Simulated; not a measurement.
input.yaml

```yaml
crystal:
  periodic: [false, false, false]
  atoms:
    - { symbol: B, position_ang: [0.0, 0.0, 0.0] }
    - { symbol: O, position_ang: [0.0, 0.0, 1.76] }
    - { symbol: H, position_ang: [-0.9095, -0.2814, 2.0971] }
    - { symbol: Cl, position_ang: [1.6108, 0.0, -0.93] }
    - { symbol: "N", position_ang: [-1.3423, 0.0, -0.775] }
    - { symbol: H, position_ang: [-2.0112, -0.8164, -0.6764] }
    - { symbol: H, position_ang: [-1.5914, 0.8164, -1.4036] }
    - { symbol: O, position_ang: [0.3647, 1.5813, 0.5392] }
    - { symbol: Al, position_ang: [1.6311, 1.9902, 1.7213] }
    - { symbol: H, position_ang: [2.5584, 0.8716, 2.2893] }
    - { symbol: H, position_ang: [1.8137, 3.4671, 2.1893] }
    - { symbol: H, position_ang: [0.2407, 1.0435, 1.5173] }
basis:
  gaussian: { orbitals: def2-SVP }
hamiltonian:
  xc: b3lyp
relax:
  f_tol: 0.15
  max_steps: 25
  restrain:
    - { distance: [0, 7], at: 1.41, k: 30.0 }
    - { distance: [11, 1], at: 1.01, k: 30.0 }
    - { distance: [0, 1], at: 2.61, k: 30.0 }
    - { distance: [11, 7], at: 2.21, k: 30.0 }
```

Launched with:

```bash
$ dft run input.yaml --threads 4 --pin off --max-ram 5120MiB --backend cpu --events-out ev --progress --plain --runs-dir out
```

Hardware: 4 threads of Arm Neoverse V1, with other jobs on the host.

Roughly how long does this run take, and how much memory?

66 s, with a peak of 0.31 GiB, for 25 ionic steps.
